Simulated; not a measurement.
Results of a calculation; reference values are marked as such.
Cd+, 47 electrons, occupied as [Kr] 4d10 5s1 (the NIST ground configuration). Code: a radial shooting solver on a logarithmic mesh with Libxc functionals. Model: scalar-relativistic Kohn-Sham, SCAN, spin-polarised, spherical densities, finite nucleus; open shells are filled with parallel spins first (spin-orbit coupling, left out, can overturn this in heavy ions); meta-GGA in the generalised Kohn-Sham scheme; Fermi nuclear charge, rms radius 4.6087 fm.

Normalised radial functions P(r) = r R(r), r in bohr:

```
   r/bohr * 4p down, o 4d down (the largest magnitude, 1.13, reaches the edge; | marks zero, & curves that meet)
 0.001856                             &
 0.002476                             &
 0.003276                             &
 0.004369                             &
 0.005827                             &
 0.007772                             o*
  0.01037                             o*
  0.01383                             o *
  0.01829                             o  *
   0.0244                             o   *
  0.03254                             |o    *
   0.0434                             |o      *
  0.05789                             | o       *
  0.07721                             |   o     *
   0.1022                             |     o*
   0.1363                             *        o
   0.1817                    *        |          o
   0.2424              *              |          o
   0.3233                 *           |      o
   0.4312                            o*
   0.5751                 o           |                *
   0.7609         o                   |                          *
    1.015      o                      |                         *
    1.354          o                  |               *
    1.805                o            |      *
    2.408                      o      | *
    3.212                          o  *
    4.249                            o*
    5.668                             &
    7.559                             &
```

4p down: eigenvalue -77.939 eV, 2 radial nodes at r = 0.136, 0.430 bohr, <r> = 0.961 bohr, 90 % of the charge inside 1.42 bohr. 4d down: eigenvalue -20.707 eV, 1 radial node at r = 0.416 bohr, <r> = 1.26 bohr, 90 % of the charge inside 1.99 bohr.

The run behind this needed 0.29 s of wall time on one thread (processor not recorded).
